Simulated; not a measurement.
`[GeH3][CH]1[SiH2][SiH2]1` + `C=CBr` → `[GeH3]/[CH]=C\Br` + `C1[SiH2][SiH2]1`  (formal exchange of groups at a Ge–C bond)

Calculated with an electronic-structure code (gas phase, PBE0-D4/def2-TZVP geometries, no zero-point term in ΔE). CCSD(T)/CBS adds triple-zeta CCSD(T) − MP2 to the extrapolated MP2 energy (def2 sets, frozen cores). Functionals use def2-TZVPP. For Br, Ge outer-core shells are correlated without core-valence functions, which leaves a few kJ/mol of doubt a bond. Scalar relativity is left out up to krypton.

```json
{"level": "ωB97X-V", "ΔE (kJ/mol)": "16.3"}
{"level": "ωB97M-V", "ΔE (kJ/mol)": "16.5"}
{"level": "SCS-MP2/def2-TZVPP", "ΔE (kJ/mol)": "19.4"}
{"level": "SCS-MP2/def2-QZVPP", "ΔE (kJ/mol)": "20.0"}
```

Problem. What does CCSD(T)/CBS give? (An estimate is asked.)

Solution. The program gave: +19.4 kJ/mol. The listed levels differ from it by -3.1, -2.9, 0.0, 0.6 kJ/mol.

Largest T1 diagnostic among the species: 0.013.

CCSD(T)/CBS has its own doubt, a few kJ/mol and more with outer-core shells, so smaller differences from it don't rank the levels.

Wall-clock times of runs on species here (6 to 12 atoms): PBE0-D4/def2-TZVPP single point (4 runs), 1.1 to 3.3 s each; CCSD(T)/def2-TZVPP single point (4 runs), 15 s to 3.1 min each. They ran on 2 to 4 threads of various AMD EPYC, Arm Neoverse and Intel Xeon processors. The hosts were shared, and the program was a development build.
